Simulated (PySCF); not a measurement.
Isomers of C5H12Si, one conformer each. The calculation used core-valence-separated Tamm–Dancoff BHandHLYP/aug-pcX-1 (pcseg-1 on H, def2-SVPD on Si) in PySCF, non-relativistic, gas phase, PBE0-D3(BJ)/def2-SVP geometry. The energies are unshifted.

P. `C=CCCC[SiH3]`
Q. `CC(C)=CC[SiH3]`

Main lines, eV (oscillator strength):
1. C K: 282.6 (0.055), 282.7 (0.067), 285.3 (0.011), 285.6 (0.010), 285.6 (0.009)
2. C K: 283.0 (0.060), 283.1 (0.059), 285.4 (0.009), 285.4 (0.008), 285.4 (0.007)
Listed: the first five lines at most of each edge with a tenth or more of its strongest line's intensity; roots within 0.03 eV on the same or equivalent atoms are summed. Only the lowest roots were sought, and the top ones are left out.

Q: Which spectrum belongs to which isomer?

A: 1 = P, 2 = Q.
- P: first C line listed at 282.6 eV, hole on the terminal =CH2 carbon (1s→π*).
- Q: first C line listed at 283.0 eV, hole on the fully substituted alkene carbon (1s→π*).

Q: What are the ground-state energies of the isomers at BHandHLYP/aug-pcX-1 (pcseg-1 on H, def2-SVPD on Si), relative to the lowest?

A: P 19.2, Q 0.0 kJ/mol (electronic energies on these geometries, no dispersion or zero-point terms).

Cost: of two timed runs behind this (inputs of 18 atoms), the shorter needed 23 s of wall time and the longer 52 s, on one thread of Intel Xeon Platinum 8488C (where recorded). Some hosts were shared with other jobs, which can slow a run.
